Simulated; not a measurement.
These are the eigenvalues of the occupied orbitals of an atom or ion with whole-number occupations (eV). Method: Dirac Kohn-Sham, PBE, spin-unpolarised, spherical densities, finite nucleus; Fermi nuclear charge, rms radius of each element as measured or else 0.836 A^(1/3) + 0.57 fm; computed with a radial shooting solver on a logarithmic mesh with Libxc functionals.

orbital  eigenvalue
1s1/2     -116701.0

Which element is it, and in what charge state? The configuration may be excited. Open shells, if any, fill j = l - 1/2 first.

Answer. Z = 88, radium, charge +86: Ra86+ in [He]. The 1s level, -4288.7 hartree, gives Z - s = 92.6 by -(Z - s)^2/2, which with screening and relativity narrows Z to a few neighbours, and the depths must fix Z and the occupations together.

Time and hardware: the calculation behind this took 0.03 s of wall time on one thread (processor not recorded).
